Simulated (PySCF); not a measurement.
A side-by-side comparison of computed properties.

First species: C3H11FSi2.
Z-matrix (Å and degrees, PBE0-D3(BJ)/def2-SVP geometry), rows numbered from 1:
```
F 
C   1  1.3841
Si  2  1.9020  1  108.77
C   3  1.8832  2  109.60  1   -55.32
C   4  1.5342  3  114.03  2   176.45
Si  5  1.8888  4  113.47  3  -178.62
H   2  1.1046  1  109.04  3   122.26
H   2  1.1052  1  108.77  3  -121.29
H   3  1.4956  2  108.99  1    64.99
H   3  1.4985  2  108.37  1  -176.94
H   4  1.1046  3  108.05  2   -60.02
H   4  1.1042  3  106.89  2    53.20
H   5  1.1042  4  110.74  3    59.78
H   5  1.1042  4  110.67  3   -57.09
H   6  1.4968  5  110.01  4   -58.86
H   6  1.4962  5  110.15  4    60.35
H   6  1.4963  5  111.00  4  -179.13
```

Second species: C3H11FSi2.
SMILES: `C[SiH2]C[C@@H](F)[SiH3]`

Levels: B3LYP/def2-SVPD for dipole moment, HOMO energy, LUMO energy, HOMO–LUMO gap, static isotropic polarisability and electronic spatial extent ⟨r²⟩ about the centre of nuclear charge; TDDFT B3LYP/def2-SVPD for lowest singlet excitation; TDA B3LYP/def2-SVPD for lowest triplet excitation (Tamm–Dancoff); ΔSCF B3LYP/def2-SVPD for vertical ionisation energy; PBE0-D3(BJ)/def2-SVP for rotational constant A and rotational constant C. Geometries: PBE0-D3(BJ)/def2-SVP. Each structure is a single optimised conformer of the isolated species, non-relativistic unless stated. Electronic properties by PySCF.

The conformers computed, where there is a choice (atom-mapped SMILES and torsion angles):
- `[F:1][CH2:2][SiH2:3][CH2:4][CH2:5][SiH3:6]`: F1–C2–Si3–C4 -55°, C2–Si3–C4–C5 176°, Si3–C4–C5–Si6 -179°
- `[CH3:1][SiH2:2][CH2:3][C@@H:4]([F:5])[SiH3:6]`: C1–Si2–C3–C4 -76°, Si2–C3–C4–F5 48°

```csv
property,column X,column Y
dipole moment,1.62 D,1.16 D
HOMO energy,-7.75 eV,-7.79 eV
LUMO energy,0.01 eV,0.04 eV
HOMO–LUMO gap,7.76 eV,7.83 eV
lowest singlet excitation,6.87 eV,6.92 eV
lowest triplet excitation (Tamm–Dancoff),6.61 eV,6.63 eV
static isotropic polarisability,96.3 au,95.5 au
vertical ionisation energy,9.67 eV,9.78 eV
electronic spatial extent ⟨r²⟩ about the centre of nuclear charge,1635 bohr²,1303 bohr²
rotational constant A,5.202 GHz,4.725 GHz
rotational constant C,0.682 GHz,0.936 GHz
```

Problem. Which column belongs to which species?

Solution. Column X is the first species and column Y the second. The first has 17 atoms and 66 electrons, the second 17 and 66.

Problem. How does each property change from the first species to the second?

Solution. dipole moment -0.46 D; HOMO energy -0.04 eV; LUMO energy +0.03 eV; HOMO–LUMO gap +0.07 eV; lowest singlet excitation +0.05 eV; lowest triplet excitation (Tamm–Dancoff) +0.02 eV; static isotropic polarisability -0.8 au; vertical ionisation energy +0.11 eV; electronic spatial extent ⟨r²⟩ about the centre of nuclear charge -332 bohr²; rotational constant A -0.477 GHz; rotational constant C +0.254 GHz.

On the first: The principal polarisabilities are 82.6, 88.1 and 118.0 au; their mean is the isotropic value. The ΔSCF ionisation energy exceeds −ε(HOMO) by 1.92 eV with B3LYP.

On the second: The polarisability is 14.16 Å³ as a volume (1 au = 0.148185 Å³), or 1.45 au for each of the 66 electrons. The ΔSCF ionisation energy exceeds −ε(HOMO) by 1.99 eV with B3LYP.

Wall time of the runs with 17 atoms in the input: PBE0-D3(BJ)/def2-SVP geometry optimisation (2 runs), 44 to 66 s each; TDDFT B3LYP/def2-SVPD (2 runs), 1.7 to 4 min each. They ran on one thread (processor not recorded). The times give a sense of scale, and aren't a controlled comparison.
